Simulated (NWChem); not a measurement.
AlNH6O2; SMILES of its parts N.[OH][AlH][OH]

```xyz
10

Al     0.2299    -0.0001    -0.3345
H      0.3660    -0.0010    -1.9328
O      0.5267     1.4943     0.4953
H      1.3245     2.0111     0.3833
O      0.5288    -1.4930     0.4972
H      1.3273    -2.0089     0.3858
N     -1.7526    -0.0013     0.0763
H     -2.2332    -0.8290    -0.2759
H     -2.2318     0.8306    -0.2679
H     -1.8326    -0.0062     1.0951
```
Atoms are numbered in this order, from 1.

This is a stationary point of PBE0/def2-SVP (NWChem), point group Cs. 

Problem. Is it a minimum? If not, what does it relax to?

Solution. No. It has an imaginary frequency of 149i cm⁻¹. Following that mode (on a finer grid) lowers the energy by 1.2 kcal/mol and ends, with real frequencies alone, at point group C1:
```xyz
10

Al     0.3166     0.0298    -0.4511
H      0.4917     0.1916    -2.0349
O      0.6306     1.4236     0.5392
H      1.4538     1.9118     0.5367
O      0.5593    -1.5514     0.2295
H      1.3709    -2.0529     0.1528
N     -1.6544     0.0262    -0.0125
H     -1.8303    -0.8573     0.4697
H     -2.3093     0.1205    -0.7873
H     -1.7968     0.7974     0.6423
```
